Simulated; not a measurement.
Question: The table gives one normalised radial function P(r) = r R(r) of Rg in [Rn] 5f14 6d10 7s1 (r in bohr). Calculated with a radial shooting solver on a logarithmic mesh with Libxc functionals: scalar-relativistic Kohn-Sham, BLYP, spin-polarised, spherical densities, point nucleus; open shells are filled with parallel spins first (spin-orbit coupling, left out, can overturn this in heavy ions).

| r | P |
|---|---|
| 0.001843 | 0.0000 |
| 0.002518 | 0.0000 |
| 0.00344 | 0.0000 |
| 0.0047 | 0.0000 |
| 0.006421 | 0.0001 |
| 0.008772 | 0.0003 |
| 0.01198 | 0.0010 |
| 0.01637 | 0.0031 |
| 0.02237 | 0.0087 |
| 0.03056 | 0.0237 |
| 0.04174 | 0.0602 |
| 0.05703 | 0.1398 |
| 0.07791 | 0.2883 |
| 0.1064 | 0.5058 |
| 0.1454 | 0.7088 |
| 0.1986 | 0.6972 |
| 0.2714 | 0.2704 |
| 0.3737 | -0.5205 |
| 0.5106 | -1.1728 |
| 0.6975 | -1.2726 |
| 0.9529 | -0.8954 |
| 1.302 | -0.4335 |
| 1.779 | -0.1440 |
| 2.43 | -0.0315 |
| 3.319 | -0.0041 |
| 4.535 | -0.0003 |
| 6.195 | 0.0000 |
| 8.464 | 0.0000 |

Which n and l does it have? It may be an empty orbital.

Answer: n = 5, l = 3: the number of nodes gives n - l - 1 = 1, the rise at small r (about r^(l+1), flatter next to the nucleus through relativity) gives l, and the extent must fit the shell. The curve is that of 5f up; the table hardly tells the two spins apart. 5f up: eigenvalue -62.813 eV, 1 radial node at r = 0.306 bohr, <r> = 0.730 bohr, 90 % of the charge inside 1.10 bohr.

The calculation behind this took 0.44 s on one thread (processor not recorded).
